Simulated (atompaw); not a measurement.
## PBE PAW (atompaw) dataset for uranium (U), scalar-relativistic all-electron reference.

- Element: U
- Generator: atompaw 4.2.0.5
- Type: PAW
- Functional: PBE
- Relativity: scalar-relativistic
- Frozen core: [Rn]
- Valence charge: 6
- Reference configuration: 5f3 6d1 7s2 7p0
- Partial waves: 7s (bound): rc 3.00 bohr; 7s channel at 2 Ry: rc 3.00 bohr; 7p (bound, empty): rc 3.00 bohr; 7p channel at 0.8 Ry: rc 3.00 bohr; 6d (bound): rc 3.00 bohr; 6d channel at 3.95 Ry: rc 3.00 bohr; 5f (bound): rc 1.90 bohr; 5f channel at 0.15 Ry: rc 3.00 bohr
- Local potential: ultrasoft scheme with l = 4 at 1 Ry, radius 2.75 bohr
- Core correction: smooth core density matched at 2.40 bohr
- Augmentation charge: sinc compensation charge, radius 2.70 bohr; PAW radius 3.00 bohr; waves and projectors: custom rrkj vanderbiltortho

All-electron outer shells of the reference configuration (PBE, scalar-relativistic, ld1.x):

| shell | level (eV) | outermost node (bohr) | outermost maximum (bohr) |
| --- | --- | --- | --- |
| 6s | -47.86 | 0.78 | 1.35 |
| 6p | -23.24 | 0.89 | 1.61 |
| 7s | -4.23 | 1.75 | 3.50 |
| 5f | -3.34 | 0.44 | 1.05 |
| 6d | -2.33 | 1.07 | 2.41 |
| 7p | -1.15 | 2.22 | 4.97 |

Question: Does the generator finish with these settings?

Answer: No. atompaw 4.2.0.5 stopped with "atompaw: The overlap operator has at least one negative eigenvalue!": the overlap operator built from these waves and projectors is not positive definite.

Cost: the atompaw run behind this lasted 9.3 s of wall time on one thread (processor not recorded).
